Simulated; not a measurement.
Consider the ligand exchange at a Te–C bond: `NC#C[TeH]` + `N[AsH2]` → `N[AsH][TeH]` + `C#CN`.

Isolated molecules relaxed with PBE0-D4/def2-TZVP; ΔE leaves out vibrations. CCSD(T)/CBS adds triple-zeta CCSD(T) − MP2 to the extrapolated MP2 energy (def2 sets, frozen cores). This one scheme is used for every species. DFT in def2-TZVPP. def2 core potentials past Kr. For As, Te outer-core shells are correlated without core-valence functions, which leaves a few kJ/mol of doubt a bond. Scalar relativity is left out up to krypton. Each species was taken in one conformer, which may not be the lowest.

Problem. Is it downhill or uphill in electronic energy at CCSD(T)/CBS, and by how much? (Best estimate.)

Solution. The program gave: Downhill: ΔE = -84.5 kJ/mol.

Problem. What do these levels give: B2PLYP, r2SCAN, RPA@PBE/def2-TZVPP, CCSD/def2-SVP, SCS-MP2/def2-TZVPP, CCSD/CBS(def2)? (Best estimate.)

Solution. The calculation gave: B2PLYP -82.2, r2SCAN -85.5, RPA@PBE/def2-TZVPP -67.2, CCSD/def2-SVP -82.5, SCS-MP2/def2-TZVPP -74.5, CCSD/CBS(def2) -84.0 kJ/mol.

Largest T1 diagnostic among the species: 0.013.

The D4 term adds −3.5 kJ/mol with B3LYP and −1.9 kJ/mol with PBE0; it sums over pairs of atoms, weighted by their polarisabilities, and B3LYP, whose exchange is more repulsive, gets the larger term. From BLYP to BHLYP (50 % exact exchange), in def2-TZVPP and without D4, ΔE moves by +3.5 kJ/mol. Leaving LDA and LC-ωPBE aside and taking each functional with its dispersion term where it has one, the values, not all of them listed here, spread over 19.5 kJ/mol, from BLYP-D4 to B97M-V.

B3LYP here is the variant with VWN-RPA as its local correlation; programs differ in this.

Wall-clock times of runs on species here (6 to 7 atoms): BLYP-D4/def2-TZVPP single point (4 runs), 0.5 to 2.7 s each; LC-wPBE/def2-TZVPP single point (3 runs), 1.8 to 3.5 s each; PBE0-D4/def2-TZVP relaxation (4 runs), 4.1 to 47 s each; PBE0-D4/def2-TZVP vibrational analysis (4 runs), 15 s to 2.2 min each. They ran on 2 threads of Arm Neoverse V1 or Intel Xeon Platinum 8375C (where recorded). Some hosts were shared, so the times are rough. The program was a development build.
